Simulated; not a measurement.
Isolated molecules relaxed with PBE0-D4/def2-TZVP; ΔE leaves out vibrations. CBS: MP2 limit from def2 TZ/QZ plus the TZ coupled-cluster correction, frozen cores. Functionals use def2-TZVPP. def2 core potentials past Kr. For In outer-core shells are correlated without core-valence functions, which leaves a few kJ/mol of doubt a bond. One conformer a species, not always the lowest. Close contacts that the SMILES don't draw, and that count in the energies: S···B 2.08 Å in `B[SiH](F)S`; S···B 2.09 Å in `B[SiH](F)[S][InH2]`.

Reaction (ligand exchange at the In–C bond): `C[CH](F)[InH2]` + `B[SiH](F)S` → `B[SiH](F)[S][InH2]` + `CCF`

CCSD(T)/CBS gives -2.00 eV.

Task: Another level gave -1.74 eV. Which?
A. ωB97X-V/def2-TZVPP
B. CAM-B3LYP/def2-TZVPP
C. BHLYP-D4/def2-TZVPP
D. revPBE/def2-TZVPP

Result: B. CAM-B3LYP -1.74, BHLYP-D4 -1.90, ωB97X-V -1.83, revPBE -1.68 eV.

Largest T1 diagnostic among the species: 0.015.

Leaving LDA and LC-ωPBE aside and taking each functional with its dispersion term where it has one, the values, not all of them listed here, spread over 0.36 eV, from PBE-QIDH to BLYP-D4. LDA lies −0.13 eV from PBE without D4. At CCSD(T), def2-SVP lies +0.12 eV from the extrapolated value and def2-TZVPP +0.08 eV. The D4 term adds −0.06 eV with B3LYP and −0.03 eV with PBE0; it sums over pairs of atoms, weighted by their polarisabilities, and B3LYP, whose exchange is more repulsive, gets the larger term.

B3LYP here is the variant with VWN-RPA as its local correlation; programs differ in this.

CCSD(T)/CBS has its own doubt, a few kJ/mol and more with outer-core shells, so smaller differences from it don't rank the levels.

Wall-clock times of runs on species here (8 to 10 atoms): BLYP-D4/def2-TZVPP single point (4 runs), 1.3 to 3.8 s each; BHLYP-D4/def2-TZVPP single point (4 runs), 1.6 to 5 s each; wB97X-V/def2-TZVPP single point (4 runs), 4.9 to 14 s each; PBE0-D4/def2-TZVP vibrational analysis (4 runs), 30 s to 3.6 min each. They ran on 2 to 4 threads of various AMD EPYC, Arm Neoverse and Intel Xeon processors (where recorded). Some hosts were shared, so the times are rough. The program was a development build.
